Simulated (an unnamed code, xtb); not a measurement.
# C5H9NSSi: 5 structures ranked

5 gas-phase structures of C5H9NSSi, from a drawn sample of its isomers (lower ones may exist). Each was relaxed with GFN2-xTB; where two conformers were screened, the lower at r2SCAN-D4/def2-SVP is listed:

A. `Cc1csc(N[SiH3])c1`, a singlet
B. `[SiH3]SCn1cccc1`, a singlet
C. `CSc1ccn([SiH3])c1`, a singlet
D. `[SiH3]SC1=CN=CCC1`, a singlet
E. `N[SiH2]Cc1cccs1`, a singlet

Make a reasoned guess at their ranking by r2SCAN-D4/def2-SVP single-point energy.

Calculated order at r2SCAN-D4/def2-SVP: E (0.0), A (9.0), B (13.5), C (15.6), D (26.9) kcal/mol.

Energies above the lowest of each column, in kcal/mol; the last columns are at B3LYP/def2-SVP geometries and were run for some of them only (a dash: not run or not comparable):

```json
{"structure": "E", "GFN2-xTB": "18.3", "HF/STO-3G": "3.9", "r2SCAN-D4/def2-SVP": "0.0", "B3LYP/def2-SVP": "0.0", "CCSD(T)/def2-SVP + ΔMP2/def2-TZVPP": "0.0"}
{"structure": "A", "GFN2-xTB": "2.2", "HF/STO-3G": "2.8", "r2SCAN-D4/def2-SVP": "9.0", "B3LYP/def2-SVP": "7.2", "CCSD(T)/def2-SVP + ΔMP2/def2-TZVPP": "13.9"}
{"structure": "B", "GFN2-xTB": "0.0", "HF/STO-3G": "14.8", "r2SCAN-D4/def2-SVP": "13.5", "B3LYP/def2-SVP": "10.6", "CCSD(T)/def2-SVP + ΔMP2/def2-TZVPP": "21.3"}
{"structure": "C", "GFN2-xTB": "3.9", "HF/STO-3G": "0.0", "r2SCAN-D4/def2-SVP": "15.6", "B3LYP/def2-SVP": "12.1", "CCSD(T)/def2-SVP + ΔMP2/def2-TZVPP": "–"}
{"structure": "D", "GFN2-xTB": "17.6", "HF/STO-3G": "20.1", "r2SCAN-D4/def2-SVP": "26.9", "B3LYP/def2-SVP": "–", "CCSD(T)/def2-SVP + ΔMP2/def2-TZVPP": "–"}
```

CCSD(T)/def2-SVP + ΔMP2/def2-TZVPP puts E lowest of those it was run on; GFN2-xTB picks B, HF/STO-3G picks C. Flexible structures stand in one conformer each, not always the lowest. Frequencies (GFN2-xTB) were run for A, B, E alone. The ΔMP2 step shifts differences by up to 8.8 kcal/mol, which makes them less sure. ΔMP2 is the change of the MP2 energy from the smaller to the larger basis.

Over these structures GFN2-xTB departs from r2SCAN-D4/def2-SVP by 9.1 kcal/mol on average once a common shift is removed. The r2SCAN-D4/def2-SVP energy: about 2.8 s on a shared host (unnamed code).

Hardware for the timed runs behind this: 4 threads of Arm Neoverse V1. The machines were shared, and the unnamed code was a development build.
